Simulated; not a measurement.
Consider the atomization: `B[SiH2]C=N` → B• + C• + 6 H• + N• + Si•.

Program: an electronic-structure code. Geometries: PBE0-D4/def2-TZVP. ΔE: electronic, gas phase. CBS: MP2 limit from def2 TZ/QZ plus the TZ coupled-cluster correction, frozen cores. This one scheme is used for every species, atoms too. DFT in def2-TZVPP. B3LYP here is the variant with VWN-RPA as its local correlation; programs differ in this. HSE06 is defined as in plane-wave codes. No spin–orbit coupling; open shells (•) take unrestricted orbitals. Spin–orbit coupling would lower the free atoms: a little for B, C, Si. Each species was taken in one conformer, which may not be the lowest.

`B[SiH2]C=N`:

```xyz
10

B     1.169    1.514    0.350
Si   -0.044    0.264   -0.646
C    -0.349   -1.349    0.304
N    -1.478   -1.809    0.654
H     2.117    1.078    0.935
H     1.005    2.698    0.362
H     0.683   -0.063   -1.912
H    -1.386    0.812   -0.993
H     0.524   -1.945    0.600
H    -2.239   -1.200    0.345
```

| level | ΔE (kcal/mol) | difference from CCSD(T)/CBS |
| --- | --- | --- |
| PBE-D4 | 826.1 | 17.2 |
| r2SCAN-D4 | 812.2 | 3.3 |
| B97M-V | 815.6 | 6.7 |
| B3LYP-D4 | 816.9 | 8.0 |
| BLYP | 806.9 | -2.0 |
| r2SCAN | 811.2 | 2.3 |
| PBE0 | 808.4 | -0.5 |
| r2SCANh | 806.1 | -2.8 |
| HSE06 | 809.3 | 0.4 |
| CAM-B3LYP | 814.0 | 5.1 |
| LC-ωPBE | 806.7 | -2.2 |
| MP2/def2-SVP | 764.5 | -44.4 |
| CCSD/def2-SVP | 753.5 | -55.4 |
| SCS-MP2/def2-TZVPP | 797.5 | -11.4 |
| CCSD/def2-TZVPP | 775.9 | -33.0 |
| HF/CBS(def2) | 591.9 | -217.0 |
| CCSD(T)/CBS | 808.9 | 0 |

Largest T1 diagnostic among the species: 0.014.

Leaving LDA and LC-ωPBE aside and taking each functional with its dispersion term where it has one, the values, not all of them listed here, spread over 31.0 kcal/mol, from BHLYP-D4 to PBE-D4. LDA lies +96.7 kcal/mol from PBE without D4, its usual overbinding. In def2-TZVPP, CCSD(T) changes the Hartree–Fock value by +197.1 kcal/mol (the triples alone add +11.5 kcal/mol) and MP2 changes it by +202.1 kcal/mol; breaking electron pairs costs correlation energy, which Hartree–Fock lacks.

For atomizations the MP2-based limit and the directly extrapolated one differ by several kJ/mol either way, and by 10 to 25 for some Ge, Se and Sn compounds, so smaller differences from it don't rank the levels.

Wall times of runs on species here (10 atoms): LC-wPBE/def2-TZVPP single point, 2.6 s; CCSD(T)/def2-SVP single point, 2.6 s; BHLYP-D4/def2-TZVPP single point, 2.7 s; r2SCAN-D4/def2-TZVPP single point, 4.5 s; CCSD(T)/def2-TZVPP single point, 63 s; PBE0-D4/def2-TZVP vibrational analysis, 2 min. They ran on 2 threads of Arm Neoverse V2. The hosts were shared, and the program was a development build.
